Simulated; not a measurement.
A set of 12 reactions (ligand exchange), with CCSD(T)/CBS values in kJ/mol:

```json
{"reaction": "`BSC(=C)Cl` + H–F → `BF` + `C=C(S)Cl`", "ΔE": "-39.8"}
{"reaction": "`N[Si@H](Cl)O[Si@@H](N)O` + HBr → `N[SiH](O)Br` + `N[SiH](O)Cl`", "ΔE": "26.9"}
{"reaction": "`[NH2][Zn][CH2]F` + HBr → `[NH2][Zn][Br]` + `CF`", "ΔE": "-187.9"}
{"reaction": "`PO[AsH2]` + `[OH][SbH2]` → `P[O][SbH2]` + `O[AsH2]`", "ΔE": "-5.6"}
{"reaction": "`BO[SiH2]F` + `[NH2][AlH][Cl]` → `B[NH][AlH][Cl]` + `O[SiH2]F`", "ΔE": "11.0"}
{"reaction": "`[CH3][AlH][N]=C=O` + `O[SiH](F)F` → `[CH3][AlH][O][SiH](F)F` + `N=C=O`", "ΔE": "-19.1"}
{"reaction": "`CCN[SiH3]` + `N[Si](N)(O)O` → `N[Si](N)(O)O[SiH3]` + `CCN`", "ΔE": "-60.9"}
{"reaction": "`NBBr` + `N=CO` → `N=COBN` + HBr", "ΔE": "-18.8"}
{"reaction": "`[SiH3]NCS` + `[OH][Ga]([Cl])[Cl]` → `[SiH3][O][Ga]([Cl])[Cl]` + `NCS`", "ΔE": "-48.3"}
{"reaction": "`CB(F)C=O` + `CCO` → `CCOB(C)F` + `C=O`", "ΔE": "-165.3"}
{"reaction": "`F[SiH2][CH2][SnH2][F]` + `CN[SiH](O)O` → `CN([SiH2]F)[SiH](O)O` + `[CH3][SnH2][F]`", "ΔE": "-59.0"}
{"reaction": "`O[SiH2][O][GeH3]` + `[NH2][GeH2][OH]` → `O[SiH2][NH][GeH2][OH]` + `[OH][GeH3]`", "ΔE": "41.0"}
```

Program: an electronic-structure code. Geometries: PBE0-D4/def2-TZVP. ΔE: electronic, gas phase. CCSD(T)/CBS is the MP2 limit (def2-TZVPP, def2-QZVPP) plus CCSD(T) − MP2 in def2-TZVPP, frozen cores. This one scheme is used for every species. DFT in def2-TZVPP. B3LYP here is the variant with VWN-RPA as its local correlation; programs differ in this. Elements past krypton have def2 core potentials. For As, Br, Ga, Ge, Sb, Sn outer-core shells are correlated without core-valence functions, which leaves a few kJ/mol of doubt a bond. Scalar relativity is left out up to krypton. One conformer a species, not always the lowest. Close contacts that the SMILES don't draw, and that count in the energies: H···Al 1.99 Å in `B[NH][AlH][Cl]`.

Q: Give the mean, mean absolute and largest difference (level minus CCSD(T)/CBS, kJ/mol) for: r2SCAN-D4, B3LYP-D4, ωB97M-V, r2SCAN, B3LYP, HF/def2-TZVPP, SCS-MP2/def2-TZVPP, CCSD/def2-TZVPP, CCSD(T)/def2-TZVPP, HF/def2-QZVPP, MP2/def2-QZVPP, SCS-MP2/def2-QZVPP, HF/CBS(def2), MP2/CBS(def2). (Best estimate.)

A: The calculation gave: 
```csv
level,mean,mean absolute,largest
r2SCAN-D4,0.0,2.4,8.5
B3LYP-D4,0.3,3.9,9.4
ωB97M-V,-0.2,2.5,-9.2
r2SCAN,0.1,2.5,8.3
B3LYP,0.8,4.1,-15.9
HF/def2-TZVPP,-4.5,14.5,-37.3
SCS-MP2/def2-TZVPP,-0.3,3.2,-9.2
CCSD/def2-TZVPP,-0.4,3.2,-10.0
CCSD(T)/def2-TZVPP,0.0,2.2,6.9
HF/def2-QZVPP,-4.8,15.3,-38.7
MP2/def2-QZVPP,0.2,1.8,4.1
SCS-MP2/def2-QZVPP,-0.3,2.5,-7.1
HF/CBS(def2),-4.9,15.4,-38.9
MP2/CBS(def2),0.3,2.4,-5.8
```

The largest T1 diagnostic in the set is 0.018, for `N=C=O` (customary mark 0.02).

CCSD(T)/CBS is a level of theory with its own doubt, and the functionals carry their triple-zeta basis error, so these figures describe this set and don't rank the functionals.

Wall-clock times of runs on species here (2 to 15 atoms): PBE0-D4/def2-TZVPP single point (46 runs), 0.15 to 15 s each on 2 to 4 threads, plus one NVIDIA H100 GPU for 5 of the runs; r2SCAN-D4/def2-TZVPP single point (46 runs), 0.5 to 14 s each on 2 to 4 threads, plus one NVIDIA H100 GPU for 5 of the runs; wB97M-V/def2-TZVPP single point (46 runs), 0.55 to 24 s each on 2 to 4 threads, plus one NVIDIA H100 GPU for 5 of the runs; CCSD(T)/def2-QZVPP single point (8 runs), 0.75 s to 9.2 min each on 2 to 4 threads; PBE0-D4/def2-TZVP relaxation (46 runs), 0.76 s to 2.4 min each on 2 to 4 threads, plus one NVIDIA H100 GPU for 6 of the runs; PBE0-D4/def2-TZVP vibrational analysis (37 runs), 1.2 s to 5 min each on 2 to 4 threads. They ran on various AMD EPYC, Arm Neoverse and Intel Xeon processors (where recorded). Some hosts and some GPUs were shared, and the program was a development build.
